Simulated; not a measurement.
Problem. All-electron atom: Es3+ in [Hg] 5f10 6p4 7p2 (not the ground configuration). Calculated with a radial shooting solver on a logarithmic mesh with Libxc functionals: scalar-relativistic Kohn-Sham, LDA (Slater exchange, Perdew-Wang correlation), spin-unpolarised, spherical densities, point nucleus. Some entries of the table are withheld. Estimate them.

orbital,occ.,eigenvalue (eV),<1/r> (bohr^-1)
1s,2,-139318.3,141.8
2s,2,-26844.68,33.43
2p,6,-21640.08,26.55
3s,2,(1),12.21
3p,6,-5545.520,10.31
3d,10,(2),9.473
4s,2,-1878.191,5.346
4p,6,-1416.914,4.591
4d,10,-1004.514,4.143
4f,14,-584.4340,3.805
5s,2,-463.2088,(3)
5p,6,-315.3273,2.100
5d,10,-174.5598,(4)
6s,2,-99.3237,1.068
6p,4,-63.0030,0.8495
5f,10,-46.1278,1.242
7p,2,-21.4294,(5)

Solution. 
(1) 3s eigenvalue (eV): -6963.948
(2) 3d eigenvalue (eV): -4461.845
(3) 5s <1/r> (bohr^-1): 2.473
(4) 5d <1/r> (bohr^-1): 1.763
(5) 7p <1/r> (bohr^-1): 0.3690

The run behind this needed 0.26 s (wall time) on one thread (processor not recorded).
